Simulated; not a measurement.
`F[SiH](F)[SiH3]` + silanol → `F[SiH]([SiH3])O[SiH3]` + H–F at 700 K and 1 bar (ligand exchange at the Si–F bond).

Isolated molecules relaxed with PBE0-D4/def2-TZVP; ΔE leaves out vibrations. CCSD(T)/CBS adds triple-zeta CCSD(T) − MP2 to the extrapolated MP2 energy (def2 sets, frozen cores). This one scheme is used for every species. One conformer a species, not always the lowest.

| species | CCSD(T)/CBS energy (Eh) | H − E (kJ/mol) | S (J/(mol·K)) |
| --- | --- | --- | --- |
| `F[SiH](F)[SiH3]` | -780.26920 | 171.7 | 433.7 |
| `O[SiH3]` | -366.69042 | 144.6 | 321.7 |
| `F[SiH]([SiH3])O[SiH3]` | -1046.55730 | 273.9 | 559.2 |
| H–F | -100.39570 | 45.2 | 198.5 |

H − E and S are ideal-gas, rigid-rotor, harmonic terms from PBE0-D4/def2-TZVP, for one conformer and one mirror image of each species. 1 Eh = 2625.50 kJ/mol, R = 8.31446 J/(mol·K).

Task: By hand: ΔE, ΔH, ΔS and ΔG.

Result: ΔE = (-1046.55730) + (-100.39570) − (-780.26920) − (-366.69042) = 0.00662 Eh = 17.4 kJ/mol. Δ(H − E) = 273.9 + 45.2 − 171.7 − 144.6 = 2.8, so ΔH = 20.2 kJ/mol. ΔS = 559.2 + 198.5 − 433.7 − 321.7 = 2.3 J/(mol·K). ΔG = 20.2 − 700 × (2.3)/1000 = 18.6 kJ/mol.

Task: By hand: the equilibrium constant, and the temperature at which ΔG would vanish if ΔH and ΔS stayed fixed.

Result: log₁₀ K = −ΔG/(RT ln 10) = -1.4. ΔG = 0 at ΔH/ΔS = 8783 K, far beyond where these terms or the molecules hold.

The number of gas molecules stays the same, so ΔS is small and ΔH decides. A doubt of 5 kJ/mol in ΔE shifts log₁₀ K by 0.4 here. Other conformers and mirror images would add mixing entropy, several J/(mol·K) or more a flexible species. Modes under 60 cm⁻¹, often nearly free rotors, make the harmonic entropy too high. These are equilibria of isolated gas molecules and say nothing of rates. Largest T1 diagnostic: 0.013 (customary marks: 0.02 for closed shells, 0.045 for open ones).

Wall times of runs on species here (2 to 12 atoms): PBE0-D4/def2-TZVP relaxation (4 runs), 0.76 to 78 s each; PBE0-D4/def2-TZVP vibrational analysis (4 runs), 1.2 s to 3.5 min each. They ran on 2 to 4 threads of Arm Neoverse V1 (where recorded). Some hosts were shared with other jobs. The program was a development build.
